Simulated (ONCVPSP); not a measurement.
# Cm (Z = 96): excitation energies, all-electron against ONCV

- Element: curium
- Generator: ONCVPSP 4.0.1
- Type: optimised norm-conserving Vanderbilt (ONCV)
- Functional: PBE
- Relativity: scalar-relativistic
- Frozen core: [Xe] 4f14 5d10
- Valence charge: 18
- Reference configuration: 5f7 6s2 6p6 6d1 7s1.75 (charge +0.25)
- Partial waves: 6s+7s: rc 2.25 bohr, ncon 4, nbas 8, qcut 6.3 1/bohr, 2 projectors; 6p: rc 2.50 bohr, ncon 4, nbas 8, qcut 7 1/bohr, 2 projectors, debl 3.3 Ha; 6d: rc 3.10 bohr, ncon 3, nbas 7, qcut 5 1/bohr, 2 projectors, debl 0.9 Ha; 5f: rc 1.15 bohr, ncon 3, nbas 6, qcut 9.6 1/bohr, 1 projector
- Local potential: polynomial inside 1.00 bohr (lpopt 5, dvloc0 6 Ha)
- Core correction: Teter function, fcfact 1.75, rcfact 1.15

Energies are relative to the spin-unpolarised reference configuration 5f7 6s2 6p6 6d1 7s1.75; without spin polarisation the order of configurations can differ from experiment. Not all tests gave a result: 1 of 4 tests not solved or not reliable.

```csv
valence configuration,charge,ΔE all-electron (eV),error AE − PS (meV)
5f7 6s2 6p6 6d1 7s2,0,-1.288,+0.8
5f7 6s2 6p6 6d1 7s1,+1,5.854,-3.5
5f7 6s2 6p6 6d1 7s0,+2,18.686,-11
```

Note: ghosts flagged at negative energy: s at -264.1 eV, p at -23.8 eV; GHOST(+) flagged for d at 57.8 eV. A true bound ghost makes a file unfit for plane-wave use.

Timing: the ONCVPSP run behind this took 4.9 s of wall time on one thread (processor not recorded).
